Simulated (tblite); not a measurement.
Record of a relaxation.

Compound: C₅H₈Ge₂.
Bonds: C1–C2 (triple), C2–Ge3, Ge3–C4, C4–C5 (triple), Ge3–Ge6, Ge6–C7. Hydrogens: H8 on C1; H9 on Ge3; H10 on C5; H11, H12 on Ge6; H13, H14, H15 on C7.

Computed with GFN2-xTB (tblite), gas phase: L-BFGS steps from a force-field or distance-geometry start until the largest atomic force falls under 0.01 eV/Å. 8 of its 56 geometries are shown.

Step 0: E = -502.3757 eV, largest atomic force 1.979 eV/Å
```
atom  x, y, z in Å  |  force x, y, z in eV/Å
C1      2.541   -1.819   -0.748   -0.581   0.971   0.466
C2      1.977   -0.856   -0.271    0.855  -0.931  -0.606
Ge3     1.124    0.636    0.504   -0.365   0.377   0.656
C4      0.628    1.856   -0.881    0.735  -1.116   1.254
C5      0.316    2.615   -1.739   -0.520   1.252  -1.442
Ge6    -0.864   -0.091    1.634    0.439   0.268   0.511
C7     -2.031   -0.962    0.354   -0.635  -0.355  -0.016
H8      3.021   -2.651   -1.169    0.044  -0.144  -0.049
H9      2.072    1.338    1.504   -0.033  -0.137  -0.486
H10     0.039    3.290   -2.510    0.035  -0.174   0.211
H11    -1.587    1.131    2.251    0.173  -0.476  -0.004
H12    -0.476   -1.095    2.756   -0.280   0.424  -0.242
H13    -2.307   -0.247   -0.435    0.042  -0.409   0.207
H14    -2.947   -1.309    0.871    0.429   0.105  -0.516
H15    -1.511   -1.828   -0.085   -0.339   0.345   0.055
```

Step 8: E = -502.5110 eV, largest atomic force 0.344 eV/Å
```
atom  x, y, z in Å  |  force x, y, z in eV/Å
C1      2.533   -1.803   -0.744    0.115  -0.163  -0.089
C2      2.024   -0.821   -0.274   -0.053   0.135   0.053
Ge3     1.107    0.641    0.529    0.141   0.070   0.053
C4      0.686    1.858   -0.872   -0.032   0.104  -0.131
C5      0.320    2.611   -1.737    0.067  -0.087   0.103
Ge6    -0.858   -0.088    1.643    0.015  -0.008   0.017
C7     -2.047   -0.967    0.373   -0.189  -0.147  -0.247
H8      3.008   -2.645   -1.164   -0.024   0.021   0.007
H9      2.107    1.337    1.425    0.068   0.023  -0.058
H10     0.035    3.279   -2.499   -0.014   0.013  -0.020
H11    -1.570    1.063    2.286   -0.075   0.090   0.105
H12    -0.525   -1.032    2.759    0.001  -0.059   0.129
H13    -2.316   -0.283   -0.428   -0.024   0.064  -0.002
H14    -2.963   -1.327    0.829   -0.031  -0.005   0.054
H15    -1.546   -1.814   -0.090    0.035  -0.053   0.028
```

Step 16: E = -502.5250 eV, largest atomic force 0.039 eV/Å
```
atom  x, y, z in Å  |  force x, y, z in eV/Å
C1      2.541   -1.798   -0.747    0.010  -0.007  -0.006
C2      2.040   -0.811   -0.276   -0.023   0.011   0.023
Ge3     1.125    0.652    0.540    0.036   0.011  -0.009
C4      0.703    1.862   -0.875   -0.017   0.000   0.009
C5      0.330    2.612   -1.739    0.011  -0.008   0.010
Ge6    -0.871   -0.094    1.647    0.033   0.010  -0.010
C7     -2.066   -0.980    0.358   -0.014  -0.008  -0.004
H8      3.003   -2.647   -1.167   -0.004   0.022  -0.002
H9      2.156    1.357    1.399    0.000  -0.001  -0.021
H10     0.031    3.277   -2.501    0.014  -0.010   0.003
H11    -1.583    1.058    2.316   -0.022  -0.003  -0.013
H12    -0.542   -1.029    2.787   -0.014  -0.018  -0.011
H13    -2.333   -0.286   -0.436    0.000  -0.010   0.007
H14    -2.980   -1.336    0.824   -0.003   0.004   0.019
H15    -1.558   -1.829   -0.095   -0.008   0.008   0.004
```

Step 24: E = -502.5263 eV, largest atomic force 0.021 eV/Å
```
atom  x, y, z in Å  |  force x, y, z in eV/Å
C1      2.543   -1.793   -0.747    0.002  -0.010  -0.007
C2      2.036   -0.812   -0.269   -0.001   0.016   0.005
Ge3     1.133    0.658    0.546    0.007  -0.013  -0.015
C4      0.699    1.861   -0.869    0.002   0.009  -0.011
C5      0.336    2.611   -1.737    0.004  -0.013   0.011
Ge6    -0.867   -0.093    1.643   -0.012  -0.006   0.002
C7     -2.069   -0.981    0.361   -0.006  -0.006  -0.012
H8      3.005   -2.639   -1.173   -0.002   0.018   0.002
H9      2.174    1.366    1.387   -0.003   0.001   0.006
H10     0.040    3.272   -2.502    0.009  -0.002  -0.002
H11    -1.595    1.051    2.307   -0.004   0.011   0.003
H12    -0.553   -1.038    2.778    0.006  -0.007   0.005
H13    -2.341   -0.290   -0.434   -0.004  -0.012   0.009
H14    -2.980   -1.332    0.838    0.017   0.009   0.000
H15    -1.566   -1.833   -0.093   -0.014   0.005   0.005
```

Step 31: E = -502.5265 eV, largest atomic force 0.012 eV/Å
```
atom  x, y, z in Å  |  force x, y, z in eV/Å
C1      2.542   -1.791   -0.748    0.010   0.000  -0.006
C2      2.038   -0.810   -0.268   -0.004   0.001   0.001
Ge3     1.133    0.658    0.547    0.000  -0.001  -0.004
C4      0.702    1.861   -0.869   -0.003   0.003  -0.004
C5      0.338    2.609   -1.738    0.009  -0.001  -0.001
Ge6    -0.868   -0.094    1.643   -0.003  -0.003  -0.007
C7     -2.070   -0.981    0.361   -0.010  -0.005   0.000
H8      3.006   -2.634   -1.176   -0.001   0.002  -0.003
H9      2.173    1.367    1.387    0.000   0.003   0.012
H10     0.046    3.271   -2.504    0.002  -0.001  -0.003
H11    -1.597    1.052    2.306    0.005  -0.005   0.001
H12    -0.553   -1.042    2.778    0.000   0.006  -0.001
H13    -2.346   -0.292   -0.434    0.002  -0.001   0.007
H14    -2.978   -1.330    0.844   -0.006  -0.002   0.002
H15    -1.571   -1.835   -0.093   -0.001   0.004   0.006
```

Step 39: E = -502.5275 eV, largest atomic force 0.039 eV/Å
```
atom  x, y, z in Å  |  force x, y, z in eV/Å
C1      2.557   -1.766   -0.769    0.000   0.001   0.005
C2      2.050   -0.796   -0.269    0.011  -0.013   0.004
Ge3     1.132    0.659    0.552   -0.038   0.004  -0.006
C4      0.717    1.859   -0.871    0.002   0.012   0.011
C5      0.371    2.601   -1.752    0.000   0.007  -0.001
Ge6    -0.874   -0.100    1.636    0.017   0.019   0.001
C7     -2.094   -0.991    0.375    0.006   0.004   0.005
H8      3.021   -2.602   -1.209    0.012  -0.008  -0.011
H9      2.152    1.369    1.416    0.005  -0.001  -0.007
H10     0.091    3.259   -2.526    0.006  -0.006  -0.003
H11    -1.595    1.048    2.306   -0.002   0.000  -0.003
H12    -0.553   -1.042    2.774    0.002  -0.009   0.005
H13    -2.377   -0.309   -0.423   -0.012   0.015   0.003
H14    -2.996   -1.329    0.877   -0.012  -0.009  -0.014
H15    -1.607   -1.851   -0.080    0.003  -0.017   0.010
```

Step 47: E = -502.5280 eV, largest atomic force 0.011 eV/Å
```
atom  x, y, z in Å  |  force x, y, z in eV/Å
C1      2.567   -1.756   -0.778    0.000   0.005   0.001
C2      2.057   -0.793   -0.267   -0.008  -0.001  -0.008
Ge3     1.127    0.658    0.551   -0.001  -0.007   0.006
C4      0.724    1.865   -0.869   -0.002  -0.008  -0.001
C5      0.388    2.601   -1.759    0.001   0.003  -0.004
Ge6    -0.878   -0.103    1.636    0.001   0.002   0.001
C7     -2.107   -0.996    0.384    0.003   0.002   0.002
H8      3.034   -2.585   -1.228    0.006   0.003   0.004
H9      2.142    1.367    1.424    0.001  -0.004  -0.005
H10     0.117    3.252   -2.541    0.003   0.006  -0.001
H11    -1.595    1.047    2.305    0.000  -0.003   0.003
H12    -0.551   -1.045    2.772   -0.001   0.003   0.002
H13    -2.394   -0.314   -0.414   -0.003   0.003  -0.001
H14    -3.009   -1.332    0.889   -0.001  -0.001  -0.001
H15    -1.624   -1.859   -0.069    0.001  -0.004   0.001
```

Step 55: E = -502.5283 eV, largest atomic force 0.007 eV/Å
```
atom  x, y, z in Å  |  force x, y, z in eV/Å
C1      2.578   -1.745   -0.785    0.000   0.000  -0.003
C2      2.046   -0.793   -0.277    0.005  -0.004   0.003
Ge3     1.116    0.652    0.548    0.004   0.003  -0.002
C4      0.721    1.862   -0.872   -0.002   0.002   0.001
C5      0.404    2.602   -1.766   -0.001   0.000  -0.006
Ge6    -0.886   -0.105    1.641   -0.002  -0.003   0.001
C7     -2.118   -0.999    0.393    0.003   0.002   0.002
H8      3.060   -2.566   -1.236    0.003  -0.004   0.000
H9      2.137    1.357    1.418   -0.005  -0.002  -0.002
H10     0.147    3.256   -2.551    0.000   0.006   0.001
H11    -1.599    1.047    2.312   -0.002  -0.003   0.002
H12    -0.551   -1.044    2.777   -0.005   0.002   0.001
H13    -2.405   -0.318   -0.406   -0.002  -0.001  -0.001
H14    -3.019   -1.335    0.898    0.003   0.002   0.003
H15    -1.635   -1.863   -0.059   -0.001   0.000  -0.001
```

Problem. Summarise the path.

Solution. The energy falls by 3.52 kcal/mol from step 0 to step 55; nine tenths of that is first reached at step 9. It rises by more than 0.2 meV at step 1. The largest force goes from 1.979 to 0.007 eV/Å. Among the bonds Ge6–H12 changes most, from 1.555 to 1.511 Å; the atoms move by 0.099 Å rms after alignment.

Problem. Follow the three bonds and two angles with the largest change from start to end.

Solution. 
```csv
step,E above end (kcal/mol),largest force (eV/Å),Ge6–H12 (Å),Ge6–H11 (Å),Ge3–H9 (Å),Ge6–Ge3–H9 (°),H11–Ge6–H12 (°)
0,3.52,1.979,1.555,1.548,1.546,109.9,109.8
2,1.88,0.656,1.537,1.534,1.530,110.7,110.0
5,0.95,0.396,1.506,1.507,1.509,112.4,109.1
7,0.59,0.340,1.497,1.497,1.510,113.6,107.2
10,0.21,0.182,1.508,1.507,1.510,115.1,104.0
12,0.14,0.123,1.511,1.511,1.506,115.8,103.8
14,0.09,0.071,1.510,1.511,1.510,116.5,103.9
17,0.07,0.038,1.512,1.511,1.517,116.7,103.9
19,0.06,0.045,1.513,1.513,1.516,116.8,104.0
22,0.05,0.039,1.512,1.512,1.513,117.3,104.0
24,0.04,0.021,1.511,1.510,1.514,117.7,104.1
26,0.04,0.012,1.511,1.511,1.515,117.7,104.1
29,0.04,0.016,1.511,1.512,1.514,117.7,104.3
31,0.04,0.012,1.511,1.512,1.514,117.8,104.3
33,0.04,0.031,1.512,1.511,1.515,117.7,104.3
36,0.03,0.050,1.512,1.511,1.517,117.3,104.1
38,0.02,0.029,1.511,1.511,1.515,117.0,104.0
41,0.01,0.034,1.511,1.511,1.514,116.7,103.9
43,0.01,0.019,1.511,1.511,1.515,116.6,103.9
45,0.01,0.026,1.512,1.511,1.516,116.6,104.0
48,0.01,0.010,1.511,1.511,1.514,116.6,104.1
50,0.01,0.025,1.511,1.511,1.514,116.6,104.1
53,0.00,0.039,1.511,1.511,1.515,116.6,104.1
55,0.00,0.007,1.511,1.512,1.515,116.5,104.2
```

What follows is the cost of the whole relaxation. The run took 0.65 s wall on one thread of an Arm Neoverse N1, no GPU, shared host.
